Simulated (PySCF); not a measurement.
PySCF was given this input:
```python
from pyscf import gto, scf, dft, tdscf

mol = gto.M(
    atom='''
Si    0.327173    0.026510   -0.111651
O    -0.328354    1.457746   -0.414853
O    -0.538511   -1.125839   -0.846149
F     0.258373   -0.298805    1.466884
H     1.715485    0.121667   -0.475666
H    -1.273434    1.587430   -0.439377
H    -0.412907   -2.046238   -0.635772
''',
    basis='6-31g',
    charge=0,
    spin=0,
    verbose=3,
)

mf = dft.RKS(mol)
mf.xc = 'lc_wpbe'
mf.kernel()
td = mf.TDA()
td.nstates = 5
td.kernel()
td.analyze()
```

Task: What does this run give for the number of basis functions, nuclear repulsion energy, excitation energies found?

Result: 
```yaml
number_of_basis_functions: 46
nuclear_repulsion_energy: 189.2944 Eh
excitation_energies_found: 9.32, 9.65, 9.96, 10.16, 10.77 eV
```
